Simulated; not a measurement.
Geometry optimisation, RKS PBE0-D4/STO-3G.

The input (input.yaml):

```yaml
crystal:
  periodic: [false, false, false]
  atoms:
    - { symbol: B, position_ang: [-0.7247, 1.4389, 1.5153] }
    - { symbol: Si, position_ang: [-1.3756, 0.4071, 0.0035] }
    - { symbol: S, position_ang: [-1.2707, 1.5644, -1.8147] }
    - { symbol: Si, position_ang: [0.001, -1.3866, -0.1716] }
    - { symbol: C, position_ang: [1.6989, -0.873, -0.4461] }
    - { symbol: H, position_ang: [0.3282, 1.9252, 1.5172] }
    - { symbol: H, position_ang: [-1.4799, 1.7071, 2.4059] }
    - { symbol: H, position_ang: [-2.7267, 0.0111, 0.2143] }
    - { symbol: H, position_ang: [0.1427, 1.8076, -1.5767] }
    - { symbol: H, position_ang: [-0.5122, -2.2094, -1.2868] }
    - { symbol: H, position_ang: [-0.1801, -2.1856, 1.0899] }
    - { symbol: H, position_ang: [2.3652, -1.755, -0.4747] }
    - { symbol: H, position_ang: [1.9725, -0.2062, 0.407] }
    - { symbol: H, position_ang: [1.7485, -0.2748, -1.3537] }
basis:
  gaussian: { orbitals: STO-3G }
hamiltonian:
  xc: pbe0
  dispersion: d4
relax:
  f_tol: 0.02
  max_steps: 40
scf:
  lower_state_search: "off"
```

Launched with:

```bash
$ dft run input.yaml --threads 1 --pin off --max-ram 2048MiB --backend cpu --events-out ev --progress --plain --runs-dir out
```

**Question.** Where does it end, and by what steps?

**Answer.** The forces met the threshold. Limits of this set-up: minimal basis. After 16 steps the energy has fallen by 0.479 eV; H7 moved furthest, 0.47 Å.

```csv
step,energy less start (eV),largest force component (eV/Å),accepted
0,0.0000,3.442,yes
1,-0.2407,1.587,yes
2,-0.4412,0.568,yes
3,-0.4584,0.222,yes
4,-0.4633,0.102,yes
5,-0.4688,0.132,yes
6,-0.4726,0.062,yes
7,-0.4669,0.478,no
8,-0.4754,0.032,yes
9,-0.4742,0.237,no
10,-0.4769,0.031,yes
11,-0.4780,0.049,yes
12,-0.4785,0.114,yes
13,-0.4789,0.103,yes
14,-0.4789,0.132,yes
15,-0.4790,0.048,yes
16,-0.4794,0.009,yes
```

```xyz
14
Properties=species:S:1:pos:R:3
B -0.814 1.487 1.524
Si -1.354 0.486 -0.052
S -1.227 1.618 -1.854
Si -0.063 -1.373 -0.105
C 1.730 -0.953 -0.443
H 0.069 2.259 1.488
H -1.312 1.300 2.570
H -2.732 0.056 0.040
H 0.039 2.033 -1.617
H -0.533 -2.274 -1.132
H -0.148 -2.073 1.157
H 2.343 -1.858 -0.497
H 2.149 -0.316 0.342
H 1.842 -0.422 -1.394
```

Whether the end is a true minimum wasn't checked by a vibrational analysis.

Time of the run: 48 s on 1 thread of Arm Neoverse V2, with other jobs on the host, peak memory 0.14 GiB.
